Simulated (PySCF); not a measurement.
Field gradients at the hydrogen positions

Species: 1-methylspiro(2.4)hepta-4,6-diene, C8H10.
Structure used (PBE0-D3(BJ)/def2-SVP), in Å, numbered top down from 1:
```
atom  x, y, z in Å
C1    -2.0150   -0.3400    1.0418
C2    -1.1691   -0.4517   -0.1965
C3    -0.8995    0.7096   -1.0705
C4     0.2461    0.1385   -0.2381
C5     1.3602   -0.6068   -0.8544
C6     2.4891   -0.3434   -0.1542
C7     2.1701    0.5784    0.9318
C8     0.8477    0.8713    0.8927
H9    -1.6961   -1.0612    1.8094
H10   -3.0715   -0.5415    0.8038
H11   -1.9610    0.6662    1.4813
H12   -1.2373   -1.4197   -0.7036
H13   -1.2736    1.6882   -0.7581
H14   -0.8373    0.5681   -2.1519
H15    1.2548   -1.2571   -1.7238
H16    3.4814   -0.7486   -0.3576
H17    2.8910    0.9663    1.6531
H18    0.3047    1.5362    1.5640
```

Level: PBE0/pcSseg-1 (PySCF, non-relativistic); Q(2H) = 0.00286 b; rigid geometry, the same for H and D, with no vibrational averaging.

Question: Rank these positions by the coupling χzz of a deuteron there, largest first.
A. H14 (methylene hydrogen)
B. H12 (methine hydrogen)
C. H9 (methyl hydrogen)
D. H18 (vinylic hydrogen)

Answer: D (212 kHz), A (206 kHz), B (200 kHz), C (196 kHz).

What are Vzz, η and χzz (234.96 MHz × Q × Vzz) at all hydrogens?

| atom | bonded to | bond length (Å) | Vzz (au) | η | χzz (kHz) |
| --- | --- | --- | --- | --- | --- |
| H9 | C1 | 1.100 | 0.2910 | 0.02 | 196 |
| H10 | C1 | 1.102 | 0.2903 | 0.02 | 195 |
| H11 | C1 | 1.099 | 0.2930 | 0.04 | 197 |
| H12 | C2 | 1.095 | 0.2983 | 0.09 | 200 |
| H13 | C3 | 1.093 | 0.3047 | 0.08 | 205 |
| H14 | C3 | 1.092 | 0.3065 | 0.07 | 206 |
| H15 | C5 | 1.091 | 0.3128 | 0.07 | 210 |
| H16 | C6 | 1.091 | 0.3119 | 0.06 | 210 |
| H17 | C7 | 1.091 | 0.3115 | 0.06 | 209 |
| H18 | C8 | 1.090 | 0.3149 | 0.07 | 212 |

How does χzz go with the bond length over the 10 C–H bonds?

A straight-line fit has a slope of -14.3 kHz for each 0.01 Å, with a correlation coefficient of -0.98, over lengths from 1.090 to 1.102 Å. The longer bonds have the smaller couplings here.

Isolated species at its PBE0-D3(BJ)/def2-SVP geometry, gas phase. With a basis this small, the couplings can be 20 % off.

The run behind these numbers computed NMR shieldings as well. On one thread of an Arm Neoverse V2, shared host, this took 22 s.
